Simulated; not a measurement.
Series: Ge29H36 with surface Ge-H replaced by Ge-CH3. All species are isolated molecules in the gas phase. Each species was relaxed from one start; no search for lower structures was made at this level. All members: neutral, multiplicity 1. Level: PBE-D3(BJ)/def2-SVP.  The removal energy is E(N − 1 electrons) − E(N electrons) at the parent's geometry; ε(HOMO) is measured against the vacuum level.

```json
[
 {"species": "Ge29H24(CH3)12 nanodot, groups spread as far apart as possible", "−ε(HOMO) (eV)": "5.51", "vertical ionisation energy (Delta-SCF) (eV)": "6.73"},
 {"species": "Ge29H32(CH3)4 nanodot, groups spread as far apart as possible", "−ε(HOMO) (eV)": "5.75", "vertical ionisation energy (Delta-SCF) (eV)": "7.01"},
 {"species": "Ge29H34(CH3)2 nanodot, groups spread as far apart as possible", "−ε(HOMO) (eV)": "5.81", "vertical ionisation energy (Delta-SCF) (eV)": "7.11"},
 {"species": "Ge29H35(CH3)1 nanodot, groups spread as far apart as possible", "−ε(HOMO) (eV)": "5.86", "vertical ionisation energy (Delta-SCF) (eV)": "withheld"},
 {"species": "Ge29H36 nanodot", "−ε(HOMO) (eV)": "5.91", "vertical ionisation energy (Delta-SCF) (eV)": "7.20"}
]
```

Question: Fit vertical ionisation energy (Delta-SCF) = a + b·x to the 4 complete rows by least squares, with x = −ε(HOMO) in eV. Give a, b and the rms residual, and predict the withheld value.

Answer: Means of the 4 rows: x̄ = 5.745, ȳ = 7.0125 eV. Σ(x − x̄)² = 0.0867 and Σ(x − x̄)(y − ȳ) = 0.10365, so b = 1.196 and a = ȳ − b·x̄ = 0.141 eV. The rms residual is 0.012 eV. At x = 5.86 the line gives 7.15 eV. The run for Ge29H35(CH3)1 nanodot, groups spread as far apart as possible gave 7.16 eV, so the line is off by 0.01 eV, within twice the rms residual.

Codes: unnamed code.
